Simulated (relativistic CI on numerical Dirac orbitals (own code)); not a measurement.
**Pa⁵⁺: M4,5 absorption edge**

Computed with this model: Dirac-Coulomb-Breit CI, KLI orbitals optimised for each configuration, QED by a radiative potential, valence Slater integrals scaled by 0.9, multiplet model of core-to-valence dipole absorption; configurations [Xe] 4f14 5d10 6s2 6p6 → [Ar] 3d9 4s2 4p6 4d10 4f14 5s2 5p6 5d10 5f 6s2 6p6; 10 K; Lorentzian 3 eV and Gaussian 0.5 eV FWHM. Energies are those of the free ion, without screening or charge transfer. The branching ratio is the share of the lower-energy edge in the whole absorption, uncertain by about 0.02 where the edges overlap. S is read from ⟨S²⟩ = S(S + 1).

free ion: ground-state S = 0.00, centroid 3513.46 eV, branching ratio 0.608. Peaks (eV, height): 3448.5 (100), 3614.0 (64).

The statistical ratio of this edge is 3/5 = 0.600. Values above it arise where the holes sit mainly in the j = l + 1/2 valence subshell or the ground state has high spin; values below it where core-valence Coulomb terms move weight to the upper edge, as in nearly empty shells. At deep edges of heavy elements the radial integrals of the two core levels differ, which raises the baseline.

Strongest unbroadened transitions for free ion:

| Energy (eV) | Relative strength |
| --- | --- |
| 3448.63 | 100.0 |
| 3614.15 | 64.4 |
